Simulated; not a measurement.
All-electron atom: Th XXXIII in [Kr] 4d10 4f12. Calculated with a radial shooting solver on a logarithmic mesh with Libxc functionals: Dirac Kohn-Sham, LDA (Slater exchange, VWN5 correlation), spin-unpolarised, spherical densities, point nucleus; open shells fill j = l - 1/2 first.

Normalised radial functions P(r) = r R(r) (large component), r in bohr:

r            4p1/2
0.0007179   0.0353
0.0009349   0.0447
0.001208    0.0566
0.001572    0.0728
0.002031    0.0937
0.002624    0.1216
0.003417    0.1603
0.004413    0.2106
0.005701    0.2769
0.007423    0.3655
0.009589    0.4725
0.01249     0.6010
0.01613     0.7299
0.02083     0.8337
0.02713     0.8612
0.03505     0.7402
0.04527     0.4096
0.05895    -0.1558
0.07614    -0.7895
0.09915    -1.2114
0.1281     -1.0259
0.1654     -0.1234
0.2154      1.1572
0.2783      1.9754
0.3624      1.8843
0.4681      1.1648
0.6046      0.4624
0.7873      0.1029
1.017       0.0123
1.314       0.0006
1.711       0.0000

4p1/2: eigenvalue -2060.8 eV, 2 radial nodes at r = 0.0552, 0.170 bohr, <r> = 0.324 bohr, 90 % of the charge inside 0.469 bohr.

The calculation behind this needed 0.14 s (wall time) on one thread (processor not recorded).
